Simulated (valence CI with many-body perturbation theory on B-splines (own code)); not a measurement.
# E1 line list for Rg LXXXI

Method: valence CI with perturbative core correlation (CI+MBPT): three valence electrons over a frozen Dirac-Fock core [Ar] 3d10, radial functions for each j: 11 s, 11 p, 10 d, 8 f, 5 g, 2 h, with the one-electron correlation potential Σ1 (screened to all orders), the two-electron term Σ2, the three-electron term Σ3, Breit, model QED; selected single and double excitations, second order for the rest, scaled by the run's own slope (own B-spline code, finite nucleus).

The last digits are not significant, and no measured levels were compared; by estimate large intervals hold to a few tenths of a per cent, small ones and those within an open d or f shell to about a per cent. The list stops below the first excitations out of the core. The start configuration was taken from a lighter ion of the sequence.

Lines 1 to 50 of 600 in falling wavelength, among levels below 3213.9 eV, chosen from the strongest by gf and those to the six lowest levels. Wavelengths and rates use the calculated energies. Electric multipoles are in the length gauge, E1 and E2 with the static RPA response of the core. Weak lines are less certain than strong ones. Lines between different terms over intervals too small for the method are left out, as are lines whose strength nearly cancels. Where a level lies close to another of its J and parity, the split of strength between their lines is uncertain. The highest levels of a list are the least certain.

Levels are named by their leading jj configuration (3d3/2^4 stands for four electrons in 3d with j = 3/2), which in mixed levels can hold well under half, so a name can repeat and another be missing. Letters in brackets count levels of one name in rising energy.

```
λ vac (Å)                          Upper                       Lower   A (s⁻¹)  S (a.u.) with core polarisation  S without
    117.1             (4s^2 5p1/2) J=1/2             (4s^2 5s) J=1/2  4.69e+10                         7.44e-02   7.54e-02
    71.40          (4p1/2 4d3/2^2) J=5/2          (4s 4d3/2^2) J=5/2  2.26e+10                         2.43e-02   2.56e-02
    69.56      (4p1/2 4p3/2 4d3/2) J=7/2  (4s 4p3/2 4d3/2) J=5/2 [b]  2.36e+10                         3.13e-02   3.29e-02
    68.28     (4s 4p1/2 4p3/2) J=3/2 [a]          (4s^2 4p3/2) J=3/2  8.07e+09                         5.07e-03   5.33e-03
    68.23         (4s 4p1/2 4d3/2) J=5/2          (4s^2 4d3/2) J=3/2  4.17e+10                         3.92e-02   4.12e-02
    66.74      (4p1/2 4d3/2 4d5/2) J=9/2  (4s 4d3/2 4d5/2) J=7/2 [b]  2.85e+10                         4.18e-02   4.39e-02
    66.68          (4p1/2 4d3/2^2) J=5/2          (4s 4d3/2^2) J=3/2  3.86e+10                         3.39e-02   3.56e-02
    65.83      (4p1/2 4p3/2 4f5/2) J=9/2  (4s 4p3/2 4f5/2) J=7/2 [b]  3.99e+10                         5.62e-02   5.90e-02
    65.82      (4p1/2 4p3/2 4d5/2) J=9/2  (4s 4p3/2 4d5/2) J=7/2 [b]  2.14e+10                         3.01e-02   3.16e-02
    65.75  (4p1/2 4p3/2 4f7/2) J=9/2 [a]  (4s 4p3/2 4f7/2) J=9/2 [b]  1.80e+10                         2.52e-02   2.64e-02
    64.26  (4p1/2 4p3/2 4d5/2) J=7/2 [b]  (4s 4p3/2 4d5/2) J=5/2 [b]  4.13e+10                         4.33e-02   4.55e-02
    64.25     (4p1/2 4p3/2 4f7/2) J=11/2  (4s 4p3/2 4f7/2) J=9/2 [b]  5.39e+10                         8.46e-02   8.87e-02
    64.12          (4p1/2 4p3/2^2) J=5/2          (4s 4p3/2^2) J=3/2  3.61e+10                         2.82e-02   2.97e-02
    63.84          (4p1/2 4d3/2^2) J=1/2          (4s 4d3/2^2) J=1/2  8.37e+10                         2.15e-02   2.26e-02
    63.83          (4p1/2 4d5/2^2) J=7/2          (4s 4d5/2^2) J=7/2  2.14e+10                         2.20e-02   2.31e-02
    63.72         (4s 4p1/2 4f5/2) J=7/2          (4s^2 4f5/2) J=5/2  6.26e+10                         6.39e-02   6.70e-02
    63.39  (4p1/2 4p3/2 4f7/2) J=9/2 [b]  (4s 4p3/2 4f7/2) J=7/2 [b]  4.56e+10                         5.73e-02   6.01e-02
    63.29          (4p1/2 4d5/2^2) J=9/2          (4s 4d5/2^2) J=7/2  5.31e+10                         6.64e-02   6.97e-02
    63.12         (4s 4p1/2 4d5/2) J=7/2          (4s^2 4d5/2) J=5/2  5.72e+10                         5.67e-02   5.96e-02
    62.73         (4s 4p1/2 4p3/2) J=5/2          (4s^2 4p3/2) J=3/2  5.16e+10                         3.77e-02   3.96e-02
    62.60         (4s 4p1/2 4f7/2) J=9/2          (4s^2 4f7/2) J=7/2  7.76e+10                         9.40e-02   9.84e-02
    62.35      (4p1/2 4d3/2 4d5/2) J=9/2      (4s 4p3/2 4f5/2) J=9/2  3.28e+10                         3.92e-02   4.12e-02
    62.33            (4s 4p1/2 5s) J=3/2             (4s^2 5s) J=1/2  4.87e+10                         2.33e-02   2.45e-02
    62.32      (4p1/2 4d3/2 4d5/2) J=7/2  (4s 4d3/2 4d5/2) J=5/2 [a]  2.40e+10                         2.30e-02   2.41e-02
    62.04      (4p1/2 4p3/2 4f7/2) J=3/2  (4s 4p3/2 4f7/2) J=5/2 [b]  5.49e+10                         2.59e-02   2.72e-02
    61.88          (4p1/2 4d5/2^2) J=5/2          (4s 4d5/2^2) J=3/2  5.13e+10                         3.60e-02   3.78e-02
    61.75  (4p1/2 4p3/2 4d3/2) J=5/2 [a]  (4s 4p3/2 4d3/2) J=5/2 [a]  3.70e+10                         2.58e-02   2.71e-02
    61.67  (4p1/2 4p3/2 4f7/2) J=5/2 [b]  (4s 4p3/2 4f7/2) J=5/2 [b]  3.32e+10                         2.31e-02   2.42e-02
    61.42      (4p1/2 4p3/2 4d5/2) J=9/2  (4s 4p3/2 4d5/2) J=7/2 [a]  2.47e+10                         2.83e-02   2.97e-02
    61.27  (4p1/2 4d3/2 4d5/2) J=5/2 [a]  (4s 4d3/2 4d5/2) J=5/2 [a]  3.02e+10                         2.05e-02   2.16e-02
    61.27     (4s 4p1/2 4f7/2) J=7/2 [b]          (4s^2 4f7/2) J=7/2  5.91e+10                         5.37e-02   5.63e-02
    61.18      (4p1/2 4d3/2 4d5/2) J=7/2  (4s 4d3/2 4d5/2) J=7/2 [a]  3.36e+10                         3.04e-02   3.19e-02
    61.16     (4s 4p1/2 4f5/2) J=5/2 [b]          (4s^2 4f5/2) J=5/2  5.80e+10                         3.93e-02   4.12e-02
    61.01  (4p1/2 4p3/2 4f5/2) J=7/2 [c]  (4s 4p3/2 4f5/2) J=7/2 [b]  2.61e+10                         2.34e-02   2.46e-02
    60.98  (4p1/2 4p3/2 4f5/2) J=5/2 [a]  (4s 4d3/2 4d5/2) J=5/2 [b]  3.23e+10                         2.17e-02   2.28e-02
    60.96         (4s 4p1/2 4f5/2) J=3/2          (4s^2 4f5/2) J=5/2  7.27e+10                         3.25e-02   3.41e-02
    60.64      (4p1/2 4d3/2 4d5/2) J=9/2  (4s 4d3/2 4d5/2) J=7/2 [a]  1.84e+10                         2.03e-02   2.13e-02
    60.50  (4p1/2 4p3/2 4d5/2) J=3/2 [b]  (4s 4p3/2 4d5/2) J=3/2 [b]  4.61e+10                         2.02e-02   2.12e-02
    60.42         (4s 4p1/2 4f7/2) J=5/2          (4s^2 4f7/2) J=7/2  7.33e+10                         4.79e-02   5.02e-02
    60.25      (4p1/2 4p3/2 4d3/2) J=7/2      (4s 4p3/2 4d3/2) J=7/2  4.72e+10                         4.07e-02   4.28e-02
    60.05     (4s 4p1/2 4d5/2) J=5/2 [b]          (4s^2 4d5/2) J=5/2  5.84e+10                         3.75e-02   3.93e-02
    59.87          (4p1/2 4d5/2^2) J=1/2          (4s 4d5/2^2) J=1/2  1.12e+11                         2.38e-02   2.50e-02
    59.85          (4p1/2^2 4p3/2) J=3/2  (4s 4p1/2 4p3/2) J=3/2 [b]  5.55e+10                         2.35e-02   2.47e-02
    59.83      (4p1/2 4p3/2 4f5/2) J=9/2      (4s 4d3/2 4d5/2) J=9/2  4.39e+10                         4.64e-02   4.87e-02
    59.75  (4p1/2 4p3/2 4d5/2) J=5/2 [a]  (4s 4p3/2 4d5/2) J=3/2 [a]  5.16e+10                         3.26e-02   3.42e-02
    59.60             (4s 4p1/2^2) J=1/2          (4s^2 4p1/2) J=1/2  1.20e+11                         2.50e-02   2.63e-02
    59.34         (4s 4p1/2 4d5/2) J=3/2          (4s^2 4d5/2) J=5/2  7.54e+10                         3.11e-02   3.26e-02
    59.18          (4p1/2^2 4d5/2) J=5/2      (4s 4p1/2 4d5/2) J=3/2  5.74e+10                         3.52e-02   3.70e-02
    59.08     (4s 4p1/2 4d3/2) J=3/2 [b]          (4s^2 4d3/2) J=3/2  5.20e+10                         2.12e-02   2.22e-02
    58.63  (4p1/2 4p3/2 4d5/2) J=3/2 [b]      (4s 4p3/2 4d5/2) J=1/2  5.47e+10                         2.18e-02   2.29e-02
```

Timing: the calculation behind this took 70 s on one thread of Intel Xeon 6975P-C (Granite Rapids). The host was shared with other jobs.
